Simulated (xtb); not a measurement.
Input for xtb:
```
$ xtb mol.xyz --gfn 1 --chrg -1 --uhf 5 --json

# file mol.xyz
2

Cl     1.06790000     0.00000000     0.00000000
Br    -1.06790000     0.00000000     0.00000000
```

The five unpaired electrons make this a highly excited sextet of BrCl⁻, with occupied levels above zero energy (unbound electrons). The ground state is a doublet (`--uhf 1`).

Task: Estimate the partial charges in atom order that GFN1-xTB (xtb) returns for this input.

Result: Cl1 -0.75, Br2 -0.25

Task: What total energy does GFN1-xTB give?

Result: -7.606004 Ha
